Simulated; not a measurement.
Cd3+, configuration [Kr] 4d8.75 5s0.25 (fractional occupations, a model configuration).

Method: scalar-relativistic Kohn-Sham, B86b exchange with PBE correlation, spin-polarised, spherical densities, finite nucleus; open shells are filled with parallel spins first (spin-orbit coupling, left out, can overturn this in heavy ions); Fermi nuclear charge, rms radius 4.6087 fm; computed with a radial shooting solver on a logarithmic mesh with Libxc functionals.

Energy parts (hartree):
| part | energy |
|---|---|
| total | -5592.71595 |
| kinetic | 5819.57056 |
| electron-nucleus | -13460.44934 |
| Hartree | 2202.01016 |
| exchange-correlation | -153.84732 |

Orbitals (lengths in bohr, moments of r in powers of bohr; <r^-3> diverges for s and p1/2; r(max) is where P^2 peaks):
| orbital | occ. | eigenvalue (hartree) | r(max) | <r^2> | <r^-3> | <1/r> |
|---|---|---|---|---|---|---|
| 1s up | 1 | -976.2630 | 0.01968 | 0.001250 | - | 50.64 |
| 1s down | 1 | -976.2627 | 0.01968 | 0.001250 | - | 50.64 |
| 2s up | 1 | -146.1270 | 0.1112 | 0.02043 | - | 11.52 |
| 2s down | 1 | -146.1166 | 0.1112 | 0.02043 | - | 11.52 |
| 2p up | 3 | -131.2618 | 0.08898 | 0.01611 | 4068 | 11.11 |
| 2p down | 3 | -131.2539 | 0.08898 | 0.01611 | 4069 | 11.11 |
| 3s up | 1 | -28.36320 | 0.3238 | 0.1468 | - | 4.063 |
| 3s down | 1 | -28.35801 | 0.3238 | 0.1468 | - | 4.063 |
| 3p up | 3 | -23.48683 | 0.3171 | 0.1480 | 736.2 | 3.870 |
| 3p down | 3 | -23.48089 | 0.3171 | 0.1480 | 736.1 | 3.870 |
| 3d up | 5 | -15.85695 | 0.2658 | 0.1333 | 100.9 | 3.643 |
| 3d down | 5 | -15.84771 | 0.2658 | 0.1332 | 100.9 | 3.643 |
| 4s up | 1 | -5.26976 | 0.7945 | 0.8663 | - | 1.579 |
| 4s down | 1 | -5.23085 | 0.7940 | 0.8654 | - | 1.580 |
| 4p up | 3 | -3.82845 | 0.8434 | 1.032 | 127.0 | 1.428 |
| 4p down | 3 | -3.78838 | 0.8429 | 1.032 | 127.3 | 1.429 |
| 4d up | 5 | -1.74663 | 0.9657 | 1.668 | 11.50 | 1.118 |
| 4d down | 3.75 | -1.70627 | 0.9651 | 1.674 | 11.50 | 1.117 |
| 5s up | 0.25 | -1.21787 | 2.021 | 5.698 | - | 0.5732 |
| 5s down | 0 | -1.18903 | 2.030 | 5.741 | - | 0.5702 |

The highest occupied level is 5s up at -33.140 eV. Spin moment in Bohr magnetons: 1.5.

Cost: the run behind this took 0.26 s of wall time on one thread (processor not recorded).
